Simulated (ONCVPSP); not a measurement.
# Building the ONCV potential for zirconium (Zr) (LDA (Perdew-Wang 92), fully relativistic).

```json
{"Element": "zirconium (Zr)", "Generator": "ONCVPSP 4.0.1", "Type": "optimised norm-conserving Vanderbilt (ONCV)", "Functional": "LDA (Perdew-Wang 92)", "Relativity": "fully relativistic", "Frozen core": "[Kr]", "Valence charge": "4", "Reference configuration": "4d2 5s2", "Partial waves": "5s: rc 3.20 bohr, ncon 4, nbas 7, qcut 1.7 1/bohr, 2 projectors, debl 2.3 Ha; p scattering state at 0.16 Ha: rc 2.75 bohr, ncon 3, nbas 7, qcut 3.4 1/bohr, 1 projector; 4d: rc 1.90 bohr, ncon 4, nbas 7, qcut 6 1/bohr, 2 projectors, debl 2.1 Ha", "Local potential": "polynomial inside 1.65 bohr (lpopt 5, dvloc0 0 Ha)", "Core correction": "none"}
```

Open shells are filled in proportion to 2j + 1.

All-electron outer shells of the reference configuration (LDA (PZ), scalar-relativistic, ld1.x):

```tsv
shell	level (eV)	outermost node (bohr)	outermost maximum (bohr)
4p	-32.50	0.56	1.17
5s	-4.60	1.47	3.11
4d	-3.74	0.58	1.61
```

Question: Does the generator finish with these settings?

Answer: Yes, a potential is produced and its reference levels are reproduced.

Question: Estimate the cutoffs (Ha) at which the residual kinetic energy of the hardest occupied pseudo-wave falls to 1 and 0.1 mHa per electron.

Answer: 14 Ha and 18 Ha.

Question: Does the potential have ghost states?

Answer: Ghosts flagged at negative energy: s at -8.4 eV, p3/2 at -13.0 eV, p1/2 at -14.7 eV; GHOST(+) flags only above 600 eV. A true bound ghost makes a file unfit for plane-wave use.

Question: Which valence shell sets the plane-wave cutoff?

Answer: 4d: 14 Ha for 1 mHa per electron, against 4 Ha for 5s.

Its largest configuration-test error is +305 meV (4d1 5s0). 1 of 4 tests not solved or not reliable.

Cost: the ONCVPSP run behind this took 5.9 s (wall time) on one thread (processor not recorded).
